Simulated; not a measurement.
Reactions of C$_{4}$H$_{6}$O$_{3}$, SMILES `O=COCC1CO1`.

Calculated with an electronic-structure code (gas phase, PBE0-D4/def2-TZVP geometries, no zero-point term in ΔE). CCSD(T)/CBS is the MP2 limit (def2-TZVPP, def2-QZVPP) plus CCSD(T) − MP2 in def2-TZVPP, frozen cores. This one scheme is used for every species. DFT in def2-TZVPP. For Ge, Se outer-core shells are correlated without core-valence functions, which leaves a few kJ/mol of doubt a bond. Scalar relativity is left out up to krypton. One conformer a species, not always the lowest.

```csv
reaction,ωB97M-V (kcal/mol)
`O=COCC1CO1` + H₂S → `O=COCS` + `C1CO1`,8.1
`O=COCC1CO1` + HCl → `ClC1CO1` + `COC=O`,7.3
`O=COCC1CO1` + `[GeH3][SeH]` → `O=C[Se][GeH3]` + `OCC1CO1`,9.0
`O=COCC1CO1` + `OCF` → `O=COCF` + `OCC1CO1`,3.5
`O=COCC1CO1` + BH₃ → `BCC1CO1` + `O=CO`,-20.6
```

Question: Give the CCSD(T)/CBS values in the same order. (Estimate.)

Answer: Computed: 8.4, 8.1, 7.2, 3.5, -20.1 kcal/mol.

Largest T1 diagnostic: 0.016, for `O=CO`.

Wall-clock times of runs on species here: PBE0-D4/def2-TZVP vibrational analysis (11 runs), 1.5 s to 3 min each. They ran on 2 to 4 threads of various AMD EPYC and Arm Neoverse processors (where recorded). Some shared hosts; development build.
